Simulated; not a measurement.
Consider the atomization: `C[Si]1(Br)C=N1` → Br• + 2 C• + 4 H• + N• + Si•.

Program: an electronic-structure code. Geometries: PBE0-D4/def2-TZVP. ΔE: electronic, gas phase. CCSD(T)/CBS adds triple-zeta CCSD(T) − MP2 to the extrapolated MP2 energy (def2 sets, frozen cores). This one scheme is used for every species, atoms too. For atomizations the MP2-based limit and the directly extrapolated one differ by several kJ/mol either way, and by 10 to 25 for some Ge, Se and Sn compounds, so smaller differences from it don't rank the levels. DFT in def2-TZVPP. Open shells (•) are unrestricted, without spin–orbit coupling. Spin–orbit coupling would lower the free atoms: a little for C, Si; clearly for Br. Bonds to Br are less sure, by a few kJ/mol each and by 10 to 20 or more in all where they break to atoms, as the def2 sets lack core-valence functions. Scalar relativity is left out up to krypton.

Q: What is ΔE at CCSD(T)/CBS? (An estimate is asked.)

A: The calculation gave: +3388.6 kJ/mol.

Q: What do these levels give: r2SCAN-D4, CAM-B3LYP-D4, B2PLYP, CCSD/def2-SVP, MP2/def2-TZVPP, HF/def2-QZVPP? (Best estimate.)

A: Computed: r2SCAN-D4 3402.4, CAM-B3LYP-D4 3384.9, B2PLYP 3346.2, CCSD/def2-SVP 3094.3, MP2/def2-TZVPP 3362.0, HF/def2-QZVPP 2363.5 kJ/mol.

Largest T1 diagnostic among the species: 0.012.

At CCSD(T), def2-SVP lies −241.9 kJ/mol from the extrapolated value and def2-TZVPP −110.8 kJ/mol: correlation converges slowly with the basis, and small sets miss more of it in the bonded molecule than in its fragments. From r2SCAN to r2SCAN0 (25 % exact exchange), in def2-TZVPP and without D4, ΔE moves by −67.2 kJ/mol: exact exchange takes away binding that semilocal exchange gives to molecules.

Wall-clock times of runs on species here (9 atoms): PBE0-D4/def2-TZVPP single point, 4.7 s; CAM-B3LYP-D4/def2-TZVPP single point, 5.5 s; r2SCAN-D4/def2-TZVPP single point, 5.5 s; MP2/def2-QZVPP single point, 29 s; PBE0-D4/def2-TZVP relaxation, 48 s; CCSD(T)/def2-TZVPP single point, 3.3 min. They ran on 4 threads of Arm Neoverse V1. The hosts were shared, so the times are rough. The program was a development build.
